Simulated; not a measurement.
The numbers below are computed, except where a source is named.
Task: Species: Cf43+. Configuration: [Kr] 4d10 4f9. Code: a radial shooting solver on a logarithmic mesh with Libxc functionals. Model: Dirac Kohn-Sham, relativistic LDA (MacDonald-Vosko exchange, VWN5 correlation), spin-unpolarised, spherical densities, finite nucleus; open shells fill j = l - 1/2 first; Fermi nuclear charge, rms radius 5.84 fm (estimated from 0.836 A^(1/3) + 0.57 fm). Some entries of the table are withheld. Estimate them.

orbital,occ.,eigenvalue (hartree),r(max) (bohr),<r^2> (bohr^2)
1s1/2,2,-4988.593,0.007262,0.0002205
2s1/2,2,-1006.669,0.04421,0.003207
2p1/2,2,-976.5779,0.03094,0.002174
2p3/2,4,-786.1645,0.04063,0.003327
3s1/2,2,-305.1640,0.1250,0.02065
3p1/2,2,(1),0.1151,0.01837
3p3/2,4,(2),0.1340,0.02427
3d3/2,4,(3),0.1024,(4)
3d5/2,6,(5),0.1073,(6)
4s1/2,2,-122.2489,0.2732,0.08979
4p1/2,2,-115.8010,0.2678,0.08796
4p3/2,4,-102.6835,0.3016,0.1099
4d3/2,4,-92.52754,0.2862,0.1043
4d5/2,6,-90.04693,0.2953,0.1105
4f5/2,6,-77.02204,0.2417,0.09336
4f7/2,3,-76.28677,0.2454,0.09588

Result: 
(1) 3p1/2 eigenvalue (hartree): -291.2232
(2) 3p3/2 eigenvalue (hartree): -246.2157
(3) 3d3/2 eigenvalue (hartree): -224.3100
(4) 3d3/2 <r^2> (bohr^2): 0.01801
(5) 3d5/2 eigenvalue (hartree): -215.4387
(6) 3d5/2 <r^2> (bohr^2): 0.01955

Run time: the run behind this took 0.12 s on one thread (processor not recorded).
